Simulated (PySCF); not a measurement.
Isomers of C3H8O3S, one GFN2-xTB conformer each. Single-point energies are computed at PBE0/pcSseg-1 (PySCF, gas phase, no added dispersion term), electronic only.

```csv
SMILES,GFN2-xTB relative energy (kJ/mol)
CC(C)S(=O)(=O)O,0.0
CCS(=O)(=O)OC,27.9
CCCS(=O)(=O)O,16.4
```

Conformers: `[CH3:1][CH:2]([CH3:3])[S:4](=[O:5])(=[O:6])[OH:7]` with C1–C2–S4–O5 -173°, C2–S4–O7–H -124°; `[CH3:1][CH2:2][S:3](=[O:4])(=[O:5])[O:6][CH3:7]` with C1–C2–S3–O4 177°, C2–S3–O6–C7 86°; `[CH3:1][CH2:2][CH2:3][S:4](=[O:5])(=[O:6])[OH:7]` with C1–C2–C3–S4 72°, C2–C3–S4–O5 -82°, C3–S4–O7–H -133°.

What does PBE0/pcSseg-1 give for the same structures?

```
         SMILES  PBE0/pcSseg-1 E (Eh)  PBE0/pcSseg-1 (kJ/mol)  GFN2-xTB (kJ/mol)  point group
CC(C)S(=O)(=O)O            -742.37183                     0.0                0.0           C1
  CCCS(=O)(=O)O            -742.36695                    12.8               16.4           C1
  CCS(=O)(=O)OC            -742.35402                    46.7               27.9           C1
```

Both levels put the same isomer lowest; measured from each level's own lowest isomer, the values differ by up to 18.8 kJ/mol (CCS(=O)(=O)OC: 27.9 against 46.7). As drawn, the lowest has an O–H bond, which the highest lacks.

Which frontier levels, dipoles and rotational constants go with these structures?

```
         SMILES  HOMO (eV, PBE0/pcSseg-1)  LUMO (eV)  dipole (D)     A, B, C (MHz)
CC(C)S(=O)(=O)O                     -8.83       0.79        3.63  3164, 2098, 1749
  CCCS(=O)(=O)O                     -8.82       0.91        3.27  3956, 1640, 1553
  CCS(=O)(=O)OC                     -8.89       0.93        4.55  2917, 2146, 1713
```

As an exercise, what shares would exp(−E/RT) give at 2000 K from these electronic energies alone (no entropy, no degeneracies)?

RT = 16.629 kJ/mol: CC(C)S(=O)(=O)O 65.6 %, CCCS(=O)(=O)O 30.4 %, CCS(=O)(=O)OC 3.9 %.

Cost: 3 timed runs behind this (PBE0/pcSseg-1 NMR shielding; inputs of 15 atoms) needed 16 to 20 s of wall time each, on one thread (processor not recorded).
